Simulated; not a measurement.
Total energies of Cu(acnac)(C2H4) (C7H12CuNO) from the program at PBE0-D4/def2-TZVP, gas phase (1 Eh = 27.2114 eV = 2625.5 kJ/mol). The reference geometry is relaxed at r2SCAN-D4/def2-SVP.

```xyz
22

Cu    0.327    0.281    1.442
O     0.996    1.162   -0.128
C     0.632    0.840   -1.308
C     1.258    1.638   -2.432
C    -0.282   -0.173   -1.647
C    -0.956   -1.030   -0.744
C    -1.858   -2.085   -1.341
N    -0.815   -0.973    0.569
H     1.843    0.982   -3.097
H     0.484    2.120   -3.051
H     1.919    2.408   -2.013
H    -0.487   -0.317   -2.711
H    -2.430   -1.687   -2.192
H    -2.565   -2.481   -0.596
H    -1.254   -2.927   -1.720
H    -1.379   -1.669    1.053
C     1.170    1.145    3.022
C     0.307    0.119    3.419
H     2.252    0.981    2.960
H     0.848    2.193    3.044
H    -0.705    0.343    3.778
H     0.698   -0.869    3.693
```

```tsv
state	geometry	energy (Eh)
charge 0 singlet	reference	-2043.95923
charge 1 doublet	reference	-2043.68633
charge -1 doublet	reference	-2043.92109
free Cu atom (doublet)	–	-1640.24417
free O atom (triplet)	–	-75.01860
free C atom (triplet)	–	-37.80537
free N atom (quartet)	–	-54.54382
free H atom (doublet)	–	-0.50104
```

Q: Work out the vertical ionisation energy to the doublet.

A: E(charge 1 doublet) − E(charge 0 singlet) = -2043.68633 − (-2043.95923) = 0.27290 Eh = 7.43 eV. For comparison, −ε of the highest occupied level is 5.77 eV at this level, 1.66 eV less.

Q: Work out the vertical electron affinity, to the doublet.

A: E(charge 0 singlet) − E(charge -1 doublet) = -2043.95923 − (-2043.92109) = -0.03814 Eh = -1.04 eV; negative, so the extra electron isn't bound. The basis lacks diffuse functions, which makes affinities too small.

Q: Give the fundamental gap IE − EA, the Mulliken electronegativity (IE + EA)/2 and the hardness (IE − EA)/2.

A: From the values in Eh: IE − EA = 0.27290 − (-0.03814) = 0.31104 Eh = 8.46 eV; (IE + EA)/2 = 3.19 eV; (IE − EA)/2 = 4.23 eV. The HOMO–LUMO gap of the same run is 5.31 eV, 3.15 eV smaller than the fundamental gap.

Q: What is the binding energy per atom against free atoms?

A: Atoms: 1 × (-1640.24417) + 1 × (-75.01860) + 7 × (-37.80537) + 1 × (-54.54382) + 12 × (-0.50104) = -2040.45666 Eh. Binding: -2040.45666 − (-2043.95923) = 3.50257 Eh = 95.31 eV, or 4.33 eV for each of 22 atoms (no zero-point energy, no counterpoise term).

The restricted singlet is unstable towards broken spin symmetry in Hartree–Fock (as tested in another run); at PBE0-D4/def2-TZVP this wasn't settled. At PBE0-D4/def2-TZVP the highest occupied level of the charge -1 doublet lies above zero (up to 2.58 eV). By energy differences it is unbound by 1.04 eV (vertical, to the charge 0 singlet, at PBE0-D4/def2-TZVP) and held by the finite basis.

Time and hardware: 3 timed runs behind this (PBE0-D4/def2-TZVP single point; inputs of 22 atoms) took 24 s to 1.9 min of wall time each, on 4 threads of Arm Neoverse V1. Launch command: `dft run in.yaml --threads 4 --pin off --events-out ev --progress --plain --max-ram 6963MiB`. The hosts were shared, and the program was a development build.
